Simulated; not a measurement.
Species: CH5AlN, SMILES `C[N+][AlH2]` (charge 1, multiplicity 3).

Q: Give a relaxed geometry from B3LYP-D3(BJ)/def2-TZVP.

A: Several could match; the one computed here: the end point of this relaxation (other conformers can exist; outside a Z-matrix the atoms follow the SMILES, hydrogens last).
Z-matrix (Å, degrees):
```
N
C 1 1.3687
H 2 1.1034 1 110.85
H 2 1.1051 3 109.06 1 121.72
H 2 1.1059 3 108.61 4 117.15
Al 1 1.9308 5 149.60 2 -179.44
H 6 1.5536 1 108.29 5 -69.82
H 6 1.5537 7 143.55 1 179.99
```
